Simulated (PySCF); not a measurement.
C₄H₁₀OSi. Atoms are numbered in the order given.

```xyz
16

O      2.4961     1.0580    -0.4349
C      1.7388    -0.1145    -0.1699
C      0.3402     0.1772     0.3481
C     -0.6644     0.8680    -0.6349
C     -2.0232     0.2951    -0.1264
Si    -1.0144    -1.1593     0.5885
H      2.0046     1.5646    -1.1073
H      2.3153    -0.6842     0.5894
H      1.6673    -0.7722    -1.0743
H      0.4113     0.7813     1.2800
H     -0.4710     0.5048    -1.6696
H     -0.6058     1.9783    -0.6626
H     -2.8105     0.1373    -0.8877
H     -2.4423     0.9196     0.6894
H     -1.3166    -1.7113     1.9583
H     -0.8672    -2.3076    -0.3774
```
Charge 0, spin multiplicity 1.

Geometry optimised at PBE-D3(BJ)/def2-SVP. The structure was generated by enumeration; whether it is a known compound was not checked. The values are those of a single conformer.

Level of theory: PBE/def2-TZVP (PySCF).

ESP charges are fitted to the potential on shells at 1.4 to 2.0 van der Waals radii. Atomic charges (e):

| atom | meta-Löwdin | Löwdin | ESP fit | Mulliken | IAO |
|---|---|---|---|---|---|
| O1 | -0.52 | -0.03 | -0.53 | -0.40 | -0.54 |
| C2 | 0.00 | ? | -0.07 | -0.07 | -0.05 |
| C3 | -0.31 | ? | -0.07 | -0.13 | -0.38 |
| C4 | -0.21 | ? | -0.13 | -0.20 | -0.27 |
| C5 | -0.44 | -0.36 | -0.28 | -0.30 | -0.53 |
| Si6 | 0.54 | ? | 0.18 | 0.16 | 0.69 |
| H7 | 0.33 | ? | 0.37 | 0.29 | 0.35 |
| H8 | 0.12 | 0.13 | 0.13 | 0.10 | 0.15 |
| H9 | 0.08 | 0.12 | 0.06 | 0.09 | 0.11 |
| H10 | 0.12 | ? | 0.10 | 0.08 | 0.14 |
| H11 | 0.10 | 0.14 | 0.10 | 0.10 | 0.13 |
| H12 | 0.11 | 0.13 | 0.06 | 0.11 | 0.13 |
| H13 | 0.12 | 0.13 | 0.10 | 0.12 | 0.15 |
| H14 | 0.12 | 0.14 | 0.11 | 0.11 | 0.15 |
| H15 | -0.08 | -0.03 | -0.06 | -0.03 | -0.11 |
| H16 | -0.09 | -0.03 | -0.05 | -0.03 | -0.11 |

**Question.** Fill in the missing entries. (The exact figures need the calculation; the answer reports its results.)

**Answer.** 
- C2, Löwdin: -0.38
- C3, Löwdin: -0.34
- C4, Löwdin: -0.27
- Si6, Löwdin: 0.31
- H7, Löwdin: 0.17
- H10, Löwdin: 0.16

Computed Mayer and Wiberg (Löwdin basis) orders of the bonds:
| bond | Mayer | Wiberg |
|---|---|---|
| O1–C2 | 1.02 | 1.60 |
| C2–C3 | 1.02 | 1.26 |
| C3–C4 | 0.96 | 1.13 |
| C4–C5 | 0.99 | 1.20 |
| C3–Si6 | 0.97 | 1.02 |
| C5–Si6 | 1.01 | 1.11 |
| O1–H7 | 0.90 | 1.02 |
| C2–H8 | 0.95 | 0.87 |
| C2–H9 | 0.94 | 0.87 |
| C3–H10 | 0.92 | 0.79 |
| C4–H11 | 0.95 | 0.84 |
| C4–H12 | 0.93 | 0.87 |
| C5–H13 | 0.94 | 0.88 |
| C5–H14 | 0.94 | 0.86 |
| Si6–H15 | 0.93 | 0.94 |
| Si6–H16 | 0.92 | 0.92 |
